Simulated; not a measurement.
`[Cl][SnH]1[CH2]B[O]1`, charge 0, multiplicity 1.

(1) Give a relaxed structure at PBE0-D4/def2-TZVP. (Estimate.)

Results:

(1) The calculation gave: 
```xyz
9

Cl   -2.639    0.007    1.587
Sn   -0.689    0.840    0.641
C     0.063   -0.196   -1.065
B     1.117   -0.774    0.000
O     0.879   -0.311    1.247
H    -0.553    2.449    1.177
H    -0.651   -0.915   -1.470
H     0.447    0.420   -1.879
H     2.025   -1.520   -0.239
```
This is one stationary point; other conformers may exist.

Wall-clock times of runs on this molecule (9 atoms): PBE0-D4/def2-TZVP relaxation, 50 s; PBE0-D4/def2-TZVP vibrational analysis, 4.1 min. They ran on 4 threads (processor not recorded). The program was a development build.
